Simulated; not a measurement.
Eu II, 62 electrons, occupied as [Kr] 4d10 4f7 5s2 5p4 6s1 5f2 (not the ground configuration). Method: Dirac Kohn-Sham, PBE, spin-unpolarised, spherical densities, finite nucleus; open shells are shared between the two j in proportion to 2j + 1; Fermi nuclear charge, rms radius 5.1115 fm; computed with a radial shooting solver on a logarithmic mesh with Libxc functionals.

X-ray form factor f0, the Fourier transform of the density (f0(0) = 62):

sin(theta)/lambda (1/angstrom),f0 (electrons)
0.05,60.137
0.1,57.192
0.15,54.366
0.2,51.360
0.25,48.261
0.3,45.210
0.4,39.600
0.5,34.853
0.6,30.892
0.8,24.768
1,20.571
1.25,17.254
1.5,15.015
2,11.337

Cost: the run behind this took 0.19 s on one thread (processor not recorded).
